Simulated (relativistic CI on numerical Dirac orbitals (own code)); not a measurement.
**Level scheme of U⁸⁶⁺**

These numbers are calculated, not measured: Dirac-Coulomb-Breit CI, orbitals from a KLI potential per configuration, a model potential for QED, unscaled Slater integrals (own radial code, finite nucleus).

CI space (outside the closed core 1s2): 2s2 2p2, 2s 2p3, 2p4, 2s2 2p 3s, 2s2 2p 3p, 2p3 3s, 2s2 2p 3d, 2p3 3p, 2p3 3d, 2s 2p2 3s, 2s 2p2 3p, 2s 2p2 3d, 2s2 2p 4s, 2s2 2p 4p, 2s2 2p 4d, 2s2 2p 4f. Levels of other configurations are missing.

The lowest level is 2s2 2p2 3P_0, with 67 % of that term; Hund's rules for 2s2 2p2 give 3P with J = 0, in agreement.

```
No.      Configuration  Term  J   E (eV)    %    jj configuration (%)
  1            2s2 2p2    3P  0      0.0   67           2p1/2^2 (100)
  2            2s2 2p2    3P  1   3991.2  100       2p1/2 2p3/2 (100)
  3            2s2 2p2    1D  2   4007.9   66       2p1/2 2p3/2 (100)
  4        2s 2p3(2P°)   3P°  2   4434.9   49          2s 2p3/2 (100)
  5        2s 2p3(2P°)   1P°  1   4555.5   32          2s 2p3/2 (100)
  6            2s2 2p2    3P  2   8049.0   66            2p3/2^2 (99)
  7            2s2 2p2    1S  0   8136.8   67            2p3/2^2 (99)
  8        2s 2p3(4S°)   5S°  2   8392.6   51  2s 2p1/2 2p3/2^2 (100)
  9        2s 2p3(2D°)   3D°  3   8439.2  100  2s 2p1/2 2p3/2^2 (100)
 10        2s 2p3(2P°)   3P°  0   8538.0  100  2s 2p1/2 2p3/2^2 (100)
 11        2s 2p3(4S°)   3S°  1   8568.2   54  2s 2p1/2 2p3/2^2 (100)
 12        2s 2p3(2D°)   1D°  2   8573.2   74  2s 2p1/2 2p3/2^2 (100)
 13        2s 2p3(2P°)   3P°  1   8580.0   65  2s 2p1/2 2p3/2^2 (100)
 14                2p4    3P  2   9042.3   67            2p3/2^2 (99)
 15                2p4    1S  0   9132.4   65            2p3/2^2 (99)
 16        2s 2p3(2P°)   3P°  2  12533.5   51        2s 2p3/2^3 (100)
 17        2s 2p3(2P°)   1P°  1  12653.1   35        2s 2p3/2^3 (100)
 18                2p4    3P  1  13066.0  100     2p1/2 2p3/2^3 (100)
 19                2p4    1D  2  13082.9   67     2p1/2 2p3/2^3 (100)
 20                2p4    3P  0  17171.5   66           2p3/2^4 (100)
 21          2s2 2p 3s   3P°  0  17718.3  100          2p1/2 3s (100)
 22          2s2 2p 3s   3P°  1  17721.9   67          2p1/2 3s (100)
 23          2s2 2p 3p    3D  1  17843.6   74       2p1/2 3p1/2 (100)
 24          2s2 2p 3p    3P  0  17918.8   66        2p1/2 3p1/2 (99)
 25  2s 2p2(3P)<4P> 3s    5P  1  18133.4   39     2s 2p1/2^2 3s (100)
 26  2s 2p2(3P)<4P> 3s    3P  0  18191.1   67      2s 2p1/2^2 3s (99)
 27  2s 2p2(1S)<2S> 3p   3P°  1  18271.8   33  2s 2p1/2^2 3p1/2 (100)
 28  2s 2p2(1S)<2S> 3p   3P°  0  18274.4   54  2s 2p1/2^2 3p1/2 (100)
 29          2s2 2p 3p    3D  2  19055.7   51       2p1/2 3p3/2 (100)
 30          2s2 2p 3p    3P  1  19057.1   49       2p1/2 3p3/2 (100)
```

Energies count from the lowest computed level; ° marks odd parity. Percentages are summed over parent terms; the parents shown are those of the largest component, closed shells are left out there, and <> holds an intermediate term. Filled j subshells are mostly left out of the jj labels.

The mean weight of the leading LS term, summed over parents, in these 30 levels is 65 %, and that of the leading jj configuration (from the same eigenvectors) 100 %, so the LS labels are nominal.

At this charge energies of transitions that change n are usually good to better than 1 %, and those within a shell (Δn = 0) to a few per cent.

LS names give the leading component of a level, which can be under half, so a name can repeat, a term be missing and a line seem to break the LS rules.

Timing: the calculation behind this needed 0.96 s of wall time on one thread (processor not recorded).
